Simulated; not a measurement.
Values are calculated unless marked as measured or tabulated.
Ru3+, configuration [Kr] 4d5. Code: a radial shooting solver on a logarithmic mesh with Libxc functionals. Model: scalar-relativistic Kohn-Sham, exchange-only LDA, spin-unpolarised, spherical densities, point nucleus.

Unscreened Slater integrals over Kohn-Sham orbitals (eV).

\begin{tabular}{lr}
integral & value \\ \hline
F0(4d,4d) & 16.985 \\
F2(4d,4d) & 8.5341 \\
F4(4d,4d) & 5.5907 \\
F0(4d,4p) & 19.041 \\
F2(4d,4p) & 9.3767 \\
G1(4d,4p) & 11.748 \\
G3(4d,4p) & 7.1773 \\
F0(4d,4s) & 19.657 \\
G2(4d,4s) & 8.5480 \\
F0(4d,3d) & 22.974 \\
F2(4d,3d) & 4.3161 \\
F4(4d,3d) & 1.8808 \\
G0(4d,3d) & 1.3828 \\
G2(4d,3d) & 1.5738 \\
G4(4d,3d) & 1.1895 \\
F0(4p,4p) & 22.074 \\
F2(4p,4p) & 11.583 \\
F0(4p,4s) & 23.061 \\
G1(4p,4s) & 15.635 \\
F0(4p,3d) & 28.621 \\
F2(4p,3d) & 6.7257 \\
G1(4p,3d) & 2.1563 \\
G3(4p,3d) & 2.0922 \\
F0(4s,4s) & 24.212 \\
F0(4s,3d) & 30.883 \\
G2(4s,3d) & 2.5457 \\
F0(3d,3d) & 64.431 \\
F2(3d,3d) & 31.862 \\
F4(3d,3d) & 20.270 \\
\end{tabular}

Derived for the open shells (J is the average intra-shell exchange parameter used in DFT+U). 4d: Racah B = F2/49 - 5 F4/441 = 0.1108 eV, C = 35 F4/441 = 0.4437 eV, C/B = 4.01, F4/F2 = 0.655, J = (F2 + F4)/14 = 1.009 eV.

The run behind this took 0.11 s of wall time on one thread (processor not recorded).
